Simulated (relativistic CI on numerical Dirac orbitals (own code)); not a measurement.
# Line list: Electric-dipole lines, Ds109+

Calculated at this level of theory: Dirac equation for one electron, model QED (radiative potential, 1s self-energy scaled to tabulated hydrogen-like ionisation energies) (own radial code, finite nucleus).

Configuration list: 1s, 2s, 2p, 3s, 3p, 3d, 4s, 4p, 4d, 4f, 5s, 5p, 5d, 5f, 5g, 6s, 6p, 6d. Levels of other configurations are missing.

```csv
λ vac (Å),Lower,Upper,A (s⁻¹),E lower (10³ cm⁻¹),E upper (10³ cm⁻¹)
0.3543,2p 2P°_1/2 [2],3d 2D_3/2 [7],1.01e+16,1210058,1492318
0.5101,2p 2P°_3/2 [4],3d 2D_5/2 [9],9.18e+15,1302230,1498276
1.1161,2s 2S_1/2 [3],2p 2P°_3/2 [4],7.63e+14,1212630,1302230
1.4045,3d 2D_3/2 [7],4f 2F°_5/2 [14],2.04e+15,1492318,1563519
1.4055,3p 2P°_3/2 [8],4d 2D_5/2 [15],1.00e+15,1492376,1563527
1.5056,3d 2D_5/2 [9],4f 2F°_7/2 [16],2.00e+15,1498276,1564696
3.0176,4d 2D_3/2 [12],5f 2F°_5/2 [21],3.60e+14,1560979,1594118
3.0194,4p 2P°_3/2 [13],5d 2D_5/2 [22],2.02e+14,1561002,1594122
3.2046,4f 2F°_5/2 [14],5g 2G_7/2 [23],6.21e+14,1563519,1594724
3.2054,4d 2D_5/2 [15],5f 2F°_7/2 [24],3.78e+14,1563527,1594725
3.2915,4f 2F°_7/2 [16],5g 2G_9/2 [25],6.21e+14,1564696,1595077
3.6472,3p 2P°_1/2 [5],3d 2D_3/2 [7],9.73e+13,1464900,1492318
3.7413,3s 2S_1/2 [6],3p 2P°_3/2 [8],1.27e+14,1465648,1492376
5.5648,5p 2P°_3/2 [20],6d 2D_5/2 [30],5.86e+13,1592827,1610797
8.8372,4p 2P°_1/2 [10],4d 2D_3/2 [12],2.93e+13,1549663,1560979
9.0599,4s 2S_1/2 [11],4p 2P°_3/2 [13],3.09e+13,1549965,1561002
17.623,5p 2P°_1/2 [17],5d 2D_3/2 [19],1.01e+13,1587141,1592815
18.060,5s 2S_1/2 [18],5p 2P°_3/2 [20],9.98e+12,1587290,1592827
30.972,6p 2P°_1/2 [26],6d 2D_3/2 [28],4.11e+12,1606813,1610042
31.732,6s 2S_1/2 [27],6p 2P°_3/2 [29],3.93e+12,1606897,1610049
```

Terms are leading LS components. Brackets give the number of a level in order of energy, since labels repeat. The list gives strong lines, with weight on those to low levels, without lines whose two gauges differ by over a factor of 2.5. Levels whose partners in the same complex of configurations lie outside the list can be far off, and so can their lines. Rates are taken at the computed energies, electric ones in the length gauge.

A run of the calculation behind this needed 1.5 s of wall time on one thread (processor not recorded).
